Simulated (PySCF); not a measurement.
## Ions at one geometry of Lu(NC)3

PySCF 2.14.0, RKS PBE0, Lu def2-SVP with ECP28, N def2-SVP, C def2-SVP; non-relativistic Hamiltonian with scalar-relativistic core potentials where named; density fitting; no spin-orbit coupling; singlets restricted, open shells unrestricted. The geometry is relaxed for charge 0, singlet, vacuum:

```xyz
7

Lu    0.0000    0.0000    0.0000
N     2.1145    0.0000    0.0000
C     3.3013    0.0000    0.0000
N    -1.0572    1.8312    0.0000
C    -1.6506    2.8590    0.0000
N    -1.0572   -1.8312    0.0000
C    -1.6507   -2.8590    0.0000
```

Energies count from the relaxed state; an electron taken off or put on is at rest in vacuum. Charges and spins are Mulliken's.

```json
{"state": "charge 0, singlet, vacuum", "energy (eV)": "0.00", "spin squared": "0.00", "charge on Lu1 (e)": "1.55", "spin on Lu1 (e)": "0.00", "dipole about the centre of mass (D)": "0.00"}
{"state": "charge -1, doublet, vacuum", "energy (eV)": "-1.93", "spin squared": "0.75", "charge on Lu1 (e)": "0.75", "spin on Lu1 (e)": "1.03", "dipole about the centre of mass (D)": "0.00"}
```

**Question.** What does the state charge +1, doublet, vacuum give?

**Answer.** energy (eV) 10.60, spin squared 0.76, charge on Lu1 (e) 1.77, spin on Lu1 (e) -0.01, dipole about the centre of mass (D) 0.21.

With an electron taken off (doublet) the charges change, summed by element, by Lu +0.22 e, N +0.07 e, C +0.71 e. The vertical ionisation energy is 10.60 eV, against −ε(HOMO) = 8.89 eV of the relaxed state. The level lies 1.7 eV too high, as is usual for semilocal functionals and global hybrids, which keep a self-interaction error.

With an electron put on (doublet) the charges change, summed by element, by Lu -0.79 e, N +0.18 e, C -0.38 e. The vertical electron affinity is 1.93 eV, against −ε(LUMO) = 3.46 eV of the relaxed state. The basis has no diffuse functions, which an added electron needs.

Open shells may have lower solutions than those found. Hard to converge, so the more doubtful: charge +1, doublet, vacuum.

Cost: 4 timed runs behind this (inputs of 7 atoms) took 5.4 to 40 s of wall time each, on 4 threads of Arm Neoverse V2. The hosts were shared, so the times are rough.
